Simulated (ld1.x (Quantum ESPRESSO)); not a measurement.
# Scattering properties, ultrasoft potential for americium (Am)

| Quantity | Value |
| --- | --- |
| Element | americium (Am) |
| Generator | ld1.x (Quantum ESPRESSO) 7.5 |
| Type | ultrasoft |
| Functional | LDA (PZ) |
| Relativity | scalar-relativistic |
| Frozen core | [Xe] 4f14 5d10 |
| Valence charge | 17 |
| Reference configuration | 5f6.5 6s2 6p6 6d0.5 7s2 7p0 |
| Partial waves | 6s (bound): rcut 2.00, rcutus 2.25 bohr; 7s (bound): rcut 2.00, rcutus 2.25 bohr; 6p (bound): rcut 2.65, rcutus 3.45 bohr; 7p (bound, empty): rcut 2.65, rcutus 3.45 bohr; 6d (bound): rcut 3.90, rcutus 4.80 bohr; 6d channel at 1.45 Ry: rcut 3.90, rcutus 4.80 bohr; 5f (bound): rcut 1.15, rcutus 1.45 bohr; 5f channel at 2.3 Ry: rcut 1.15, rcutus 1.45 bohr |
| Local potential | all-electron potential smoothed inside 3.05 bohr (lloc = -1) |
| Core correction | none |
| Augmentation charge | PSQ, radius 1.00 bohr |

The phase is arctan(r·u′/u) with u = r·R(r), unwrapped; energies in Ry, scanned from -6 to 5 Ry. A pole is an energy at which the radial function vanishes at the test radius. The pseudo phase is shifted by a multiple of π to meet the all-electron one at the reference energy, and phase errors are pseudo minus all-electron; the curves can meet again beyond the range given. Levels narrower than the energy grid can be missing from the lists of poles.

Q: For each channel, where are the poles, and over which energies does the pseudopotential scatter like the atom?

A:

```json
{"channel": "s", "radius (bohr)": "5.22", "reference energy (Ry)": "-0.32", "poles, all-electron": "-0.12, 1.84, 4.91", "poles, pseudo": "-0.12, 1.83, 4.61", "unbroken range about the reference energy with phases within 0.05 rad": "below 2.9", "phase error 1 Ry above the reference energy (rad)": "-0.012"}
{"channel": "p", "radius (bohr)": "5.22", "reference energy (Ry)": "-0.08", "poles, all-electron": "0.45, 2.66", "poles, pseudo": "0.34, 1.45", "unbroken range about the reference energy with phases within 0.05 rad": "below 0.3", "phase error 1 Ry above the reference energy (rad)": "-2.704"}
{"channel": "d", "radius (bohr)": "5.22", "reference energy (Ry)": "-0.13", "poles, all-electron": "-0.04, 1.44, 3.95", "poles, pseudo": "-0.04, 1.44, 3.95", "unbroken range about the reference energy with phases within 0.05 rad": "below 2.6", "phase error 1 Ry above the reference energy (rad)": "-0.002"}
{"channel": "f", "radius (bohr)": "5.22", "reference energy (Ry)": "-0.32", "poles, all-electron": "-0.32, 1.13, 3.06", "poles, pseudo": "-0.32, 1.14, 3.06", "unbroken range about the reference energy with phases within 0.05 rad": "below 4.2", "phase error 1 Ry above the reference energy (rad)": "+0.001"}
```

The ghost test of this file was not conclusive. Its overlap operator is not positive definite in a basis up to 400 Ry (lowest eigenvalue p -0.48), so the file is unfit for use: the generalised eigenproblem breaks down once the basis is large enough, and its test numbers describe a broken file.

Phases in the p channel:

```tsv
E (Ry)	all-electron	pseudo
-6.00	1.491	1.491
-5.48	1.487	1.487
-4.96	1.483	1.483
-4.44	1.478	1.478
-3.92	1.471	1.474
-3.40	1.463	1.463
-2.88	1.453	1.453
-2.36	1.440	1.439
-1.84	1.415	1.414
-1.32	1.389	1.387
-0.80	1.318	1.315
-0.28	0.967	0.959
0.24	-1.438	-1.476
0.76	-1.693	-3.715
1.28	-2.226	-4.674
1.80	-4.479	-4.767
2.32	-4.661	-4.851
2.84	-4.734	-5.039
3.36	-4.808	-6.715
3.88	-5.020	-7.620
4.40	-7.460	-7.746
4.92	-7.752	-7.797
```

Run time: the run behind this took 1.8 s on one thread (processor not recorded).
